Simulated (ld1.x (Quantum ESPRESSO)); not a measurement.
## Building the RRKJ potential for cobalt (LDA (PZ), scalar-relativistic).

Input for ld1.x (Quantum ESPRESSO) 7.5:

```
&input
   title='Co', zed=27., rel=1, dft='PZ', iswitch=3,
   config='[Ar] 3d7 4s1 4p0',
   nld=3, rlderiv=1.90, eminld=-7.0, emaxld=5.0, deld=0.02
 /
 &inputp
   pseudotype=2, tm=.false., rho0=0.005, lloc=0,
   nlcc=.true., rcore=0.95,
   file_pseudopw='Co.UPF', file_wfcaegen='ae.wfc', file_wfcncgen='nc.wfc', file_beta='beta', file_chi='chi'
 /
3
3P  2  1   6.00   0.00  1.35  1.35  0.0
3D  3  2   7.00   0.00  1.75  1.75  0.0
4S  1  0   1.00   0.00  0.95  0.95  0.0
 &test
   configts(1)='3p6 3d7 4s1 4p0'
 /
```

Command:

```bash
ld1.x < Co.in > Co.out
```

The program printed (shortened: banner, matrices, multipoles, cross overlaps and the repeated all-electron block are left out):

```
[... start of the log left out ...]
     normalization and overlap integrals

     s(1S/1S) =  1.000000  <r> =   0.0563  <r2> =    0.0043  r(max) =   0.0370
     s(2S/2S) =  1.000000  <r> =   0.2560  <r2> =    0.0774  r(max) =   0.2131
     s(2P/2P) =  1.000000  <r> =   0.2252  <r2> =    0.0623  r(max) =   0.1723
     s(3S/3S) =  1.000000  <r> =   0.7755  <r2> =    0.6953  r(max) =   0.6731
     s(3P/3P) =  1.000000  <r> =   0.8173  <r2> =    0.7895  r(max) =   0.6816
     s(3D/3D) =  1.000000  <r> =   1.0479  <r2> =    1.4585  r(max) =   0.6648
     s(4S/4S) =  1.000000  <r> =   2.5982  <r2> =    7.7308  r(max) =   2.1796
     s(4P/4P) =  1.000000  <r> =   3.2886  <r2> =   12.4847  r(max) =   2.7296

     ------------------------ End of All-electron run ------------------------

     --------------------- Generating NC pseudopotential ---------------------

      Generating local pot.: lloc=0, matching radius rcloc =   0.9500
     Message from routine find_coeff:
     giving up minimization, the error is still 0.1906E+03

      Computing core charge for nlcc:

       r > 0.96 : true rho core
       r < 0.96 : rho core = a sin(br)/r    a=   3.58  b=   2.68

      Integrated core pseudo-charge :   1.82

      Wfc   3P  rcut= 1.355  Estimated cut-off energy=       99.68 Ry
      This function has    0 nodes for 0 < r <    1.355
           1        1194        1193   99.899345491426374

 %%%%%%%%%%%%%%%%%%%%%%%%%%%%%%%%%%%%%%%%%%%%%%%%%%%%%%%%%%%%%%%%%%%%%%%%%%%%%%
     Error in routine compute_chi (1):
     n is too large
 %%%%%%%%%%%%%%%%%%%%%%%%%%%%%%%%%%%%%%%%%%%%%%%%%%%%%%%%%%%%%%%%%%%%%%%%%%%%%%

     stopping ...
```

The run stopped because near the origin the numerical χ = (ε − T − V_loc)φ did not join its small-r series within 0.05 bohr.

The run took about 0.12 s on one core of a shared server CPU.
